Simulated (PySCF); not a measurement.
## Effect of structural changes

Computed, not measured: PySCF 2.14.0, TDDFT B3LYP/def2-SVPD circular dichroism and optical rotation, one conformer, gas phase. Geometry: GFN2-xTB.

Each molecule in one low-energy conformer. The parent is C=C[C@@H]1CO[C@H]1C#N.

The molecule is flexible and this is one conformer; a measurement averages over conformers.

(1) How does the specific rotation at 589.3 nm (origin-invariant length gauge) change along this series?
- C=C[C@@H]1CO[C@H]1C#N (base)
- C=C[C@@H]1CO[C@@H]1C#N (diastereomer)

Results:

(1) 
| molecule | [α]589 (deg dm⁻¹ (g/mL)⁻¹) | S1 (eV) | R(S1), velocity form (10⁻⁴⁰ esu² cm²) |
| --- | --- | --- | --- |
| C=C[C@@H]1CO[C@H]1C#N | +12.7 | 6.15 | +12.3 |
| C=C[C@@H]1CO[C@@H]1C#N | +75.3 | 6.24 | -15.9 |

The specific rotation at 589.3 nm (origin-invariant length gauge) is lowest for C=C[C@@H]1CO[C@H]1C#N and highest for C=C[C@@H]1CO[C@@H]1C#N.

Run times: two timed runs behind this (inputs of 15 atoms) took 52 s of wall time each, on one thread of Arm Neoverse V2. The hosts were shared with other jobs, which can slow a run.
